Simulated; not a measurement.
Reaction (redistribution): `[BH2][Zn][SiH2][ZnH]` + `C[CH2][AlH2]` → `[BH2][Zn][CH2]C` + `[AlH2][SiH2][ZnH]`

Calculated with an electronic-structure code (gas phase, PBE0-D4/def2-TZVP geometries, no zero-point term in ΔE). CCSD(T)/CBS adds triple-zeta CCSD(T) − MP2 to the extrapolated MP2 energy (def2 sets, frozen cores). Functionals use def2-TZVPP. B3LYP here is the variant with VWN-RPA as its local correlation; programs differ in this. Scalar relativity is left out up to krypton. One conformer a species, not always the lowest.

```csv
level,ΔE (kJ/mol),difference from CCSD(T)/CBS
PBE-D4,29.0,-2.7
r2SCAN-D4,31.9,0.2
PBE0-D4,31.7,0.0
B3LYP-D4,34.7,3.0
ωB97X-V,32.5,0.8
ωB97M-V,39.0,7.3
B2PLYP,32.7,1.0
PBE,29.0,-2.7
r2SCAN,32.0,0.3
PBE0,31.8,0.1
B3LYP,34.7,3.0
HF/def2-TZVPP,41.0,9.3
MP2/def2-TZVPP,28.5,-3.2
SCS-MP2/def2-TZVPP,29.2,-2.5
CCSD/def2-TZVPP,29.3,-2.4
CCSD(T)/def2-TZVPP,27.7,-4.0
HF/def2-QZVPP,41.0,9.3
MP2/def2-QZVPP,30.8,-0.9
SCS-MP2/def2-QZVPP,31.5,-0.2
HF/CBS(def2),41.0,9.3
MP2/CBS(def2),32.5,0.8
CCSD/CBS(def2),33.3,1.6
CCSD(T)/CBS,31.7,0
```

Largest T1 diagnostic among the species: 0.015.

In def2-TZVPP, CCSD(T) changes the Hartree–Fock value by −13.3 kJ/mol (the triples alone add −1.6 kJ/mol) and MP2 changes it by −12.5 kJ/mol.

CCSD(T)/CBS has its own doubt, a few kJ/mol, so smaller differences from it don't rank the levels.

Wall-clock times of runs on species here: PBE0-D4/def2-TZVP vibrational analysis (3 runs), 39 to 93 s each. They ran on 2 to 4 threads of AMD EPYC 7R13 or virtual AMD Turin (where recorded), plus one NVIDIA H100 GPU for one of the runs. Some shared hosts and GPUs; development build.
